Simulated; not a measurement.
Isolated molecules relaxed with PBE0-D4/def2-TZVP; ΔE leaves out vibrations. CBS: MP2 limit from def2 TZ/QZ plus the TZ coupled-cluster correction, frozen cores. This one scheme is used for every species. DFT in def2-TZVPP. B3LYP here is the variant with VWN-RPA as its local correlation; programs differ in this. Each species was taken in one conformer, which may not be the lowest.

Reaction (cleavage of the Si–Si bond): `C=C[Si@H](O)[Si@@H](O)Cl` + NH₃ → `N[SiH](O)Cl` + `C=C[SiH2]O`

**Question.** Is it downhill or uphill in electronic energy at CCSD(T)/CBS, and by how much? (An estimate is asked.)

**Answer.** Computed: Downhill: ΔE = -0.85 eV.

**Question.** What do these levels give: r2SCAN-D4, PBE0-D4, B3LYP-D4, ωB97X-V, PBE, B3LYP, HF/def2-TZVPP, SCS-MP2/def2-TZVPP, CCSD(T)/def2-TZVPP, HF/def2-QZVPP, MP2/def2-QZVPP, CCSD/CBS(def2)? (Best estimate.)

**Answer.** Computed: r2SCAN-D4 -0.83, PBE0-D4 -0.72, B3LYP-D4 -0.79, ωB97X-V -0.84, PBE -0.70, B3LYP -0.89, HF/def2-TZVPP -1.10, SCS-MP2/def2-TZVPP -0.94, CCSD(T)/def2-TZVPP -0.86, HF/def2-QZVPP -1.11, MP2/def2-QZVPP -0.92, CCSD/CBS(def2) -0.89 eV.

Largest T1 diagnostic among the species: 0.012.

The D4 term adds +0.10 eV with B3LYP and +0.06 eV with PBE0; it sums over pairs of atoms, weighted by their polarisabilities, and B3LYP, whose exchange is more repulsive, gets the larger term. In def2-TZVPP, CCSD(T) changes the Hartree–Fock value by +0.24 eV (the triples alone add +0.04 eV) and MP2 changes it by +0.18 eV.

Wall-clock times of runs on species here (4 to 14 atoms): PBE0-D4/def2-TZVPP single point (4 runs), 0.46 to 5.5 s each on 2 threads, plus one NVIDIA H100 GPU for one of the runs; PBE0-D4/def2-TZVP vibrational analysis (3 runs), 7.5 s to 4 min each on 2 threads. The processor was AMD EPYC 7R13 (where recorded). Some hosts and some GPUs were shared, so the times are rough. The program was a development build.
